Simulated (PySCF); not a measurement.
Cl2Pb, triplet, geometry from GFN2-xTB (such geometries of metal compounds can be far from the true shape) (the spin is typed, not shown lowest) (core potentials on Pb).

The PySCF input:
```python
from pyscf import gto, scf, mcscf
import numpy

mol = gto.M(
    atom='''
Pb    0.042868   -0.046477    0.683890
Cl    0.784197    1.081641   -1.639127
Cl   -0.990974   -0.857457   -1.659635
''',
    basis='def2-svp',
    ecp={'Pb': 'def2-svp'},
    charge=0,
    spin=2,
    verbose=4,
)

mf = scf.ROHF(mol)
mf.kernel()
mc = mcscf.CASSCF(mf, 6, 6)
mc.kernel()
occ = numpy.linalg.eigvalsh(mc.fcisolver.make_rdm1(mc.ci, mc.ncas, mc.nelecas))[::-1]
ss = mc.fcisolver.spin_square(mc.ci, mc.ncas, mc.nelecas)[0]
print('natural occupations', occ.round(4), ' <S^2>', round(ss, 4))
```

Q: What is the computed total energy (CASSCF(6,6)/def2-SVP run with PySCF)?

A: -1110.5635 Eh

Q: Estimate the nuclear repulsion energy that CASSCF(6,6)/def2-SVP returns for this input.

A: 205.4954 Eh

Q: Give the SCF-reference Mulliken (on the basis functions themselves) charges in atom order (ROHF/def2-SVP, ahead of the CASSCF step).

A: Pb1 0.53, Cl2 -0.26, Cl3 -0.26

These values belong to the state on which the SCF converged, which isn't shown to be the lowest.
